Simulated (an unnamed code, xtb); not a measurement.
One start relaxed at several levels (xtb for GFN2-xTB, else the unnamed code in def2-TZVP; correlated levels with the program's default frozen cores; the unnamed code runs restricted): [C2H7Si]+ (intended: bonds 6 C–H, 2 C–Si, 1 H–Si), all coordinates scaled by 0.88.

```xyz
10

C     -0.0640    -0.9302     1.1210
Si     0.5320    -0.1979    -0.2302
C     -0.2526     1.0475    -0.9769
H     -0.9177    -1.3354     0.9542
H      0.5241    -1.6183     1.4483
H     -0.1875    -0.2966     1.8315
H      1.6365    -0.6107    -0.7238
H     -0.7293     0.7463    -1.7536
H      0.3545     1.7302    -1.2748
H     -0.8962     1.4650    -0.3957
```
Charge +1, spin multiplicity 1.

MP2 started from a stationary point reached with B3LYP (VWN5)/def2-TZVP. Saddle points are followed down their imaginary modes. Bonds are judged by distance (1.2 times the sum of covalent radii, 1.32 for bridging hydrogen, 1.5 where pieces are held stiffly; atoms across a flat four-ring of two O, N, S or halogen bridges, and doubly bridged s-block atoms, are not joined).

```csv
level,first stationary point,lowering from it (kcal/mol),final structure,point group,C–Si bonds (Å),C–H bonds (Å),Si–H bonds (Å),lowest mode (cm⁻¹),"rough cost (core-s, shared machine)"
GFN2-xTB,probably a shallow saddle point (33i cm⁻¹; another run reaches a lower structure with the same bonds),0.0,same bonds,C2,1.874,1.092,1.455,30,-
PBE,"first-order saddle, 71i cm⁻¹",0.2,same bonds,C2v,1.824,1.097 to 1.106,1.487,44,300
B3LYP (VWN5),"first-order saddle, 68i cm⁻¹",0.2,same bonds,C2v,1.821,1.089 to 1.098,1.472,39,300
MP2,minimum,0.0,same bonds,C2v,___,1.089 to 1.098,___,37,400 (from a pre-relaxed start)
```

Q: Estimate the withheld MP2 entries.

A: 
- MP2, C–Si bonds (Å): 1.817
- MP2, Si–H bonds (Å): 1.467
